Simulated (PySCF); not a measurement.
Isomers of C5H7FO2S, one GFN2-xTB conformer each. Single-point energies are computed at PBE0/pcSseg-1 (PySCF, gas phase, no added dispersion term), electronic only.

```json
{"SMILES": "O=S1(=O)C=C(CF)CC1", "GFN2-xTB relative energy (kJ/mol)": "17.7"}
{"SMILES": "C[C@@H]1CC(F)=CS1(=O)=O", "GFN2-xTB relative energy (kJ/mol)": "4.8"}
{"SMILES": "O=S1(=O)CC=C(CF)C1", "GFN2-xTB relative energy (kJ/mol)": "0.0"}
```

Conformers: `[O:1]=[S:2]1(=[O:3])[CH:4]=[C:5]([CH2:6][F:7])[CH2:8][CH2:9]1` with C4–C5–C6–F7 1°, O1–S2–C4–C5 127°, C4–C5–C8–C9 -16°, C5–C8–C9–S2 23°, O1–S2–C9–C8 -136°; `[CH3:1][C@@H:2]1[CH2:3][C:4]([F:5])=[CH:6][S:7]1(=[O:8])=[O:9]` with C1–C2–C3–C4 -145°, C2–C3–C4–F5 -163°, C4–C6–S7–O8 98°, C1–C2–S7–C6 147°; `[O:1]=[S:2]1(=[O:3])[CH2:4][CH:5]=[C:6]([CH2:7][F:8])[CH2:9]1` with C5–C6–C7–F8 -3°, O1–S2–C4–C5 -142°, S2–C4–C5–C6 20°, C5–C6–C9–S2 -21°, O1–S2–C9–C6 142°.

Q: What does PBE0/pcSseg-1 give for the same structures?

A: 
| SMILES | PBE0/pcSseg-1 E (Eh) | PBE0/pcSseg-1 (kJ/mol) | GFN2-xTB (kJ/mol) | point group |
| --- | --- | --- | --- | --- |
| C[C@@H]1CC(F)=CS1(=O)=O | -842.45618 | 0.0 | 4.8 | C1 |
| O=S1(=O)CC=C(CF)C1 | -842.45221 | 10.4 | 0.0 | C1 |
| O=S1(=O)C=C(CF)CC1 | -842.45117 | 13.2 | 17.7 | C1 |

GFN2-xTB puts O=S1(=O)CC=C(CF)C1 lowest instead; measured from each level's own lowest isomer, the values differ by up to 10.4 kJ/mol (O=S1(=O)CC=C(CF)C1: 0.0 against 10.4). Neighbours about 10 kJ/mol apart or less (C[C@@H]1CC(F)=CS1(=O)=O and O=S1(=O)CC=C(CF)C1; O=S1(=O)CC=C(CF)C1 and O=S1(=O)C=C(CF)CC1) can change places with a better method, another conformer or zero-point energy.

Q: Which frontier levels, dipoles and rotational constants go with these structures?

A: 
| SMILES | HOMO (eV, PBE0/pcSseg-1) | LUMO (eV) | dipole (D) | A, B, C (MHz) |
| --- | --- | --- | --- | --- |
| C[C@@H]1CC(F)=CS1(=O)=O | -8.10 | -0.67 | 4.28 | 2191, 1236, 950.7 |
| O=S1(=O)CC=C(CF)C1 | -8.04 | -0.63 | 3.69 | 3480, 825.5, 783.3 |
| O=S1(=O)C=C(CF)CC1 | -8.07 | -0.90 | 6.03 | 2832, 893.9, 793.7 |

Time and hardware: 3 timed runs behind this (PBE0/pcSseg-1 NMR shielding; inputs of 16 atoms) took 33 to 77 s of wall time each, on one thread of various Arm Neoverse and Intel Xeon processors. The hosts were shared with other jobs.
